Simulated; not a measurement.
Compare A (`N#CC(O)(F)[SiH3]`) with its isomer B (`OC(F)=C=N[SiH3]`).

Isolated molecules relaxed with PBE0-D4/def2-TZVP; ΔE leaves out vibrations. CBS: MP2 limit from def2 TZ/QZ plus the TZ coupled-cluster correction, frozen cores. DFT in def2-TZVPP. B3LYP here is the variant with VWN-RPA as its local correlation; programs differ in this. One conformer a species, not always the lowest.

A:

```xyz
10

N     1.6444   -1.6551   -1.3477
C     1.1678   -0.9102   -0.6130
C     0.4863    0.0140    0.3076
O     0.2296   -0.5709    1.5226
F     1.3303    1.1076    0.4679
Si   -1.1887    0.6456   -0.4251
H     1.0249   -1.0074    1.8539
H    -1.7654    1.5582    0.5871
H    -2.0527   -0.5323   -0.6647
H    -0.8765    1.3505   -1.6887
```

B:

```xyz
10

O     0.141   -2.064   -1.695
C    -0.704   -1.164   -1.162
F    -1.808   -0.903   -1.888
C    -0.460   -0.482   -0.067
N    -0.256    0.094    0.983
Si    0.645    1.574    1.265
H    -0.199   -2.956   -1.553
H     1.200    2.150    0.012
H     1.736    1.227    2.205
H    -0.296    2.524    1.901
```

(1) Which isomer does CCSD(T)/CBS put lower? Give the gap. (Estimate.)

(2) Give E(B) − E(A) in kJ/mol with HF/def2-TZVPP, B3LYP-D4, r2SCAN-D4, B2PLYP, CCSD(T)/def2-TZVPP, MP2/def2-TZVPP, PBE0-D4. (Best estimate.)

Largest T1 diagnostic: 0.014.

Answers

(1) Computed: A, by 75.7 kJ/mol.

(2) The calculation gave: HF/def2-TZVPP 74.8, B3LYP-D4 50.9, r2SCAN-D4 50.2, B2PLYP 64.8, CCSD(T)/def2-TZVPP 79.6, MP2/def2-TZVPP 86.4, PBE0-D4 50.0. None reverses the order clearly.

From PBE to PBE0 (25 % exact exchange), in def2-TZVPP and without D4, E(B) − E(A) moves by +6.4 kJ/mol. The D4 term adds +3.7 kJ/mol with B3LYP and +1.9 kJ/mol with PBE0; it sums over pairs of atoms, weighted by their polarisabilities, and B3LYP, whose exchange is more repulsive, gets the larger term.

Wall-clock times of runs on species here (10 atoms): PBE0-D4/def2-TZVPP single point (2 runs), 2.4 to 2.8 s each; B3LYP-D4/def2-TZVPP single point (2 runs), 3.7 to 4.4 s each; r2SCAN-D4/def2-TZVPP single point (2 runs), 3.9 to 4.2 s each; PBE0-D4/def2-TZVP relaxation (2 runs), 32 to 35 s each; CCSD(T)/def2-TZVPP single point (2 runs), 2.1 to 3 min each; PBE0-D4/def2-TZVP vibrational analysis, 3.1 min. They ran on 4 threads of Arm Neoverse V2 or Intel Xeon Platinum 8488C. The hosts were shared, so the times are rough. The program was a development build.
